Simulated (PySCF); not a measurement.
Compound: C4H7F3O.
InChI=1S/C4H7F3O/c1-8-3-2-4(5,6)7/h2-3H2,1H3

All values: B3LYP/def2-SVPD (PySCF, non-relativistic), on one gas-phase PBE0-D3(BJ)/def2-SVP geometry that isn't relaxed in the solvent. The solvent is an IEF-PCM continuum (van der Waals radii × 1.2), and excitations are vertical TDDFT with non-equilibrium linear response and a frozen core. Specific hydrogen bonds and non-electrostatic terms are outside this model.

Gas-phase singlets (H = HOMO, L = LUMO):

| state | E (eV) | λ (nm) | f | leading configurations |
| --- | --- | --- | --- | --- |
| S1 | 6.963 | 178 | 0.026 | H→L 97% |
| S2 | 7.610 | 163 | 0.004 | H→L+1 96% |
| S3 | 8.047 | 154 | 0.001 | H→L+4 50%, H→L+2 44% |
| S4 | 8.056 | 154 | 0.029 | H→L+2 54%, H→L+4 42% |
| S5 | 8.116 | 153 | 0.044 | H→L+3 98% |

**Question.** How does the list change in tetrahydrofuran (ε = 7.426)?

**Answer.** 
```json
{"state": "S1", "E (eV)": "6.984", "λ (nm)": "178", "f": "0.025", "leading configurations": "H→L 88%, H→L+1 10%", "change by rank (eV)": "+0.021"}
{"state": "S2", "E (eV)": "7.537", "λ (nm)": "165", "f": "0.003", "leading configurations": "H→L+1 87%, H→L 10%", "change by rank (eV)": "-0.073"}
{"state": "S3", "E (eV)": "7.951", "λ (nm)": "156", "f": "0.047", "leading configurations": "H→L+2 87%, H→L+4 9%", "change by rank (eV)": "-0.096"}
{"state": "S4", "E (eV)": "8.117", "λ (nm)": "153", "f": "0.026", "leading configurations": "H→L+3 46%, H→L+4 40%", "change by rank (eV)": "+0.061"}
{"state": "S5", "E (eV)": "8.123", "λ (nm)": "153", "f": "0.031", "leading configurations": "H→L+3 50%, H→L+4 38%", "change by rank (eV)": "+0.007"}
```

**Question.** What are the lowest 5 singlets in acetonitrile (ε = 35.69)?

**Answer.** 
| state | E (eV) | λ (nm) | f | leading configurations | change by rank (eV) |
| --- | --- | --- | --- | --- | --- |
| S1 | 6.996 | 177 | 0.022 | H→L 85%, H→L+1 13% | +0.033 |
| S2 | 7.524 | 165 | 0.002 | H→L+1 84%, H→L 13% | -0.086 |
| S3 | 7.939 | 156 | 0.048 | H→L+2 89% | -0.108 |
| S4 | 8.129 | 153 | 0.050 | H→L+3 90% | +0.073 |
| S5 | 8.141 | 152 | 0.004 | H→L+4 74%, H→L+5 9% | +0.025 |

**Question.** The ground-state energy changes by -0.174 eV from gas to acetonitrile. By how much does the total energy of gas-phase S4 change?

**Answer.** E(S4) = E(S0) + excitation energy, so it changes by -0.174 − 0.117 = -0.291 eV: it is lowered more than the ground state, which is what a red shift means. This is the vertical state, with the slow part of the continuum still set for S0.

**Question.** How do the frontier levels move from gas to acetonitrile?

**Answer.** 
```
orbital  gas (eV)  solvent (eV)  change (eV)
 LUMO+2      1.30          1.45        +0.15
 LUMO+1      0.75          0.89        +0.14
   LUMO      0.30          0.55        +0.25
   HOMO     -7.67         -7.43        +0.24
 HOMO-1     -9.36         -9.13        +0.23
 HOMO-2    -10.42        -10.06        +0.36
 HOMO-3    -10.53        -10.27        +0.26
```

The HOMO–LUMO gap goes from 7.98 to 7.98 eV. Rows go by rank; for HOMO-3, HOMO-2, LUMO and LUMO+1 the atom shares or the degeneracy differ between the runs, so the row needn't follow one orbital.

Shape of the structure used: `[CH3:1][O:2][CH2:3][CH2:4][C:5]([F:6])([F:7])[F:8]`: C1–O2–C3–C4 -179°, O2–C3–C4–C5 180°, C3–C4–C5–F6 61°.

Cost: 3 timed runs behind this (TDDFT B3LYP/def2-SVPD; inputs of 15 atoms) needed 88 s to 2.2 min of wall time each, on one thread of Intel Xeon at 2.5 GHz (where recorded). Some hosts were shared with other jobs, which can slow a run.
